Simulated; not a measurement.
The numbers below are computed, except where a source is named.
Am XXXVIII, 58 electrons, occupied as [Kr] 4d10 4f12. Code: a radial shooting solver on a logarithmic mesh with Libxc functionals. Model: non-relativistic Kohn-Sham, PBE, spin-polarised, spherical densities, point nucleus; open shells are filled with parallel spins first (spin-orbit coupling, left out, can overturn this in heavy ions); relativity is left out, which matters for an element this heavy.

Normalised radial functions P(r) = r R(r), r in bohr:

| r | 4s down | 5s up | 5s down |
|---|---|---|---|
| 0.0006843 | 0.1024 | 0.0619 | 0.0618 |
| 0.000891 | 0.1307 | 0.0789 | 0.0788 |
| 0.001151 | 0.1646 | 0.0994 | 0.0993 |
| 0.001499 | 0.2071 | 0.1251 | 0.1249 |
| 0.001936 | 0.2561 | 0.1547 | 0.1545 |
| 0.002521 | 0.3142 | 0.1898 | 0.1895 |
| 0.003256 | 0.3761 | 0.2271 | 0.2269 |
| 0.00424 | 0.4409 | 0.2662 | 0.2659 |
| 0.005477 | 0.4962 | 0.2995 | 0.2992 |
| 0.007132 | 0.5311 | 0.3205 | 0.3201 |
| 0.009213 | 0.5235 | 0.3156 | 0.3153 |
| 0.012 | 0.4466 | 0.2687 | 0.2684 |
| 0.0155 | 0.2802 | 0.1676 | 0.1674 |
| 0.02018 | 0.0024 | -0.0009 | -0.0009 |
| 0.02607 | -0.3453 | -0.2112 | -0.2110 |
| 0.03394 | -0.6944 | -0.4206 | -0.4201 |
| 0.04384 | -0.8657 | -0.5189 | -0.5182 |
| 0.05709 | -0.6793 | -0.3954 | -0.3949 |
| 0.07375 | -0.0723 | -0.0165 | -0.0165 |
| 0.09603 | 0.7691 | 0.4886 | 0.4881 |
| 0.124 | 1.2468 | 0.7289 | 0.7280 |
| 0.1602 | 0.8445 | 0.3840 | 0.3835 |
| 0.2086 | -0.4492 | -0.4623 | -0.4618 |
| 0.2695 | -1.7062 | -1.0115 | -1.0108 |
| 0.3509 | -2.0402 | -0.5230 | -0.5244 |
| 0.4533 | -1.4094 | 0.7244 | 0.7213 |
| 0.5903 | -0.5723 | 1.5785 | 1.5773 |
| 0.7625 | -0.1349 | 1.3007 | 1.3021 |
| 0.9929 | -0.0146 | 0.5266 | 0.5281 |
| 1.283 | -0.0007 | 0.1051 | 0.1056 |
| 1.67 | 0.0000 | 0.0080 | 0.0081 |

4s down: eigenvalue -2368.7 eV, 3 radial nodes at r = 0.0202, 0.0755, 0.192 bohr, <r> = 0.342 bohr, 90 % of the charge inside 0.485 bohr. 5s up (empty): eigenvalue -1254.9 eV, 4 radial nodes at r = 0.0202, 0.0744, 0.182, 0.393 bohr, <r> = 0.619 bohr, 90 % of the charge inside 0.857 bohr. 5s down (empty): eigenvalue -1253.5 eV, 4 radial nodes at r = 0.0202, 0.0744, 0.182, 0.394 bohr, <r> = 0.620 bohr, 90 % of the charge inside 0.858 bohr.

Run time: the run behind this took 0.17 s of wall time on one thread (processor not recorded).
